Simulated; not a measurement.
Fr66+, 21 electrons, occupied as [Ar] 3d2 5p1 (not the ground configuration). Method: Dirac Kohn-Sham, PBE, spin-unpolarised, spherical densities, point nucleus; open shells fill j = l - 1/2 first; computed with a radial shooting solver on a logarithmic mesh with Libxc functionals.

Normalised radial functions P(r) = r R(r) (large component), r in bohr:

```
   r/bohr * 5p1/2 (the largest magnitude, 1.67, reaches the edge; | marks zero)
0.0008425                             *
  0.00108                             |*
 0.001384                             |*
 0.001787                             |*
  0.00229                             |*
 0.002935                             | *
 0.003761                             | *
 0.004858                             |  *
 0.006225                             |   *
 0.007978                             |    *
  0.01022                             |     *
   0.0131                             |       *
  0.01692                             |         *
  0.02169                             |          *
  0.02779                             |          *
  0.03561                             |         *
    0.046                             |    *
  0.05895                           * |
  0.07554                   *         |
   0.0968              *              |
    0.125                  *          |
   0.1602                             |  *
   0.2053                             |                 *
   0.2631                             |                *
   0.3399                        *    |
   0.4356  *                          |
   0.5582  *                          |
   0.7153                *            |
   0.9239                          *  |
    1.184                             *
    1.517                             *
```

5p1/2: eigenvalue -2814.0 eV, 3 radial nodes at r = 0.0552, 0.153, 0.324 bohr, <r> = 0.468 bohr, 90 % of the charge inside 0.653 bohr.

The calculation behind this took 0.07 s of wall time on one thread (processor not recorded).
